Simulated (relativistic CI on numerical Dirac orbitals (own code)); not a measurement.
Calculated at this level of theory: Dirac-Coulomb-Breit CI, orbitals from a KLI potential per configuration, model QED (radiative potential, 1s self-energy scaled to tabulated hydrogen-like ionisation energies), unscaled Slater integrals (own radial code, finite nucleus).

The strongest absorption lines from the ground level of an ion, among the configurations computed and to levels below about 34300 eV (vacuum wavelength in Å, gf): 0.4531 (0.8), 0.4532 (1.3), 0.4534 (1.7), 0.4684 (0.74), 0.6189 (4), 0.6196 (1.3), 1.4338 (0.68), 1.4586 (0.67).

Q: Which ion is it?
A. Db⁹⁹⁺
B. Db⁹⁷⁺
C. Nh¹⁰⁵⁺
D. Db⁹⁵⁺

A: B. Db⁹⁷⁺ has 8 electrons and the ground level 2s2 2p4 3P_2; the strongest line goes to 2s2 2p3 3d 3D°_3. The pattern of lines fixes the number of electrons, and along that sequence the line energies rise steadily with the charge (about as its square where n changes within one kind of shell, about linearly where n is kept but much faster in heavy ions where fine structure, which grows about as Z⁴, sets the gap, and irregularly where shells cross), which fixes Z. Configurations outside the model, such as inner-shell arrays, can give stronger lines. At this charge energies of transitions that change n are usually good to better than 1 %, and those within a shell (Δn = 0) to a few per cent.

LS names give the leading component of a level, which can be under half, so a name can repeat, a term be missing and a line seem to break the LS rules.

Cost: the run behind this took 1.1 s of wall time on one thread (processor not recorded).
